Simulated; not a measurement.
Valence configurations of Np I (all share [Rn]). Method: scalar-relativistic Kohn-Sham, PBE, spin-unpolarised, spherical densities, point nucleus; computed with a radial shooting solver on a logarithmic mesh with Libxc functionals. Energies are relative to 5f4 6d1 7s2; eigenvalues in eV.

| valence | E (eV) | e(5f) | e(6d) | e(7p) | e(7s) |
|---|---|---|---|---|---|
| 5f4 6d1 7s2 | 0.000 | -4.272 | -2.263 | - | -4.304 |
| 5f4 6d1.5 7s1.5 | 1.037 | -3.848 | -2.026 | - | -4.138 |
| 5f5 6d1 7s1 | 1.427 | -0.923 | -1.211 | - | -3.643 |
| 5f4 7s2 7p1 | 1.559 | -6.749 | - | -1.957 | -5.587 |
| 5f4 6d1 7s1.5 7p0.5 | 1.610 | -5.004 | -2.836 | -1.486 | -4.767 |
| 5f3 6d2 7s2 | 3.244 | -7.484 | -3.067 | - | -4.677 |
| 5f3 6d2.5 7s1.5 | 4.073 | -6.951 | -2.760 | - | -4.473 |
| 5f3 6d1 7s2 7p1 | 5.595 | -10.132 | -4.910 | -2.052 | -6.013 |
| 5f3 6d0.5 7s2 7p1.5 | 7.154 | -11.468 | -5.805 | -2.433 | -6.633 |
| 5f2 6d1 7s2 7p2 | 16.468 | -16.493 | -7.716 | -2.875 | -7.625 |

NIST lists [Rn] 5f4 6d1 7s2 as the ground configuration; this level of theory agrees among the configurations tried. The energies are those of spherical spin-averaged densities, not of single terms.

Cost: 10 timed runs behind this took 0.19 to 0.46 s of wall time each (median 0.21 s), on one thread (processor not recorded).
